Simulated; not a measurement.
A made-up structure of C$_{2}$H$_{3}$BO, closed shell:

```
7
angstrom
B 0.1830 0.4356 0.6984
C -0.7800 0.4323 -0.5299
C 0.6225 -0.6603 0.0816
O -0.2075 -0.7429 -1.0682
H -1.5819 0.9737 -0.9628
H 0.5046 0.9564 1.6720
H 1.3793 -1.4280 0.2258
```

It is relaxed with PBE-D4/def2-SVP and then PBE0-D4/def2-TZVP. Atoms count as bonded within 1.22 times the sum of their covalent radii (H–H: 0.88 Å). The end point is not checked to be a true minimum.

**Question.** Does its bonding change? (A judgement: the text doesn't fix the answer.)

**Answer.** Computed: Yes. Formed: C2–C3; broken: none.

Where it ends: The first stage lowers the energy by 2.01 eV in 17 steps. It ends as C₂H₃BO ([BH]1[CH]2[O][CH]12):
B1  (0.396, 0.704, 0.643)
C2  (-0.539, 0.406, -0.479)
C3  (0.635, -0.583, -0.069)
O4  (0.253, -0.312, -1.401)
H5  (-1.607, 0.221, -0.538)
H6  (0.397, 1.157, 1.733)
H7  (0.585, -1.626, 0.228)
(Å)

Labels in which every atom is bracketed show which atoms are joined, not bond orders.

For scale, one of the runs: PBE0-D4/def2-TZVP relaxation, 142 basis functions, launched by `dft run in.yaml --threads 2 --pin off --events-out ev --progress --plain --max-ram 4352MiB`. Hardware: 2 CPU threads of an Arm Neoverse N1, shared host. Wall time about 21 s.
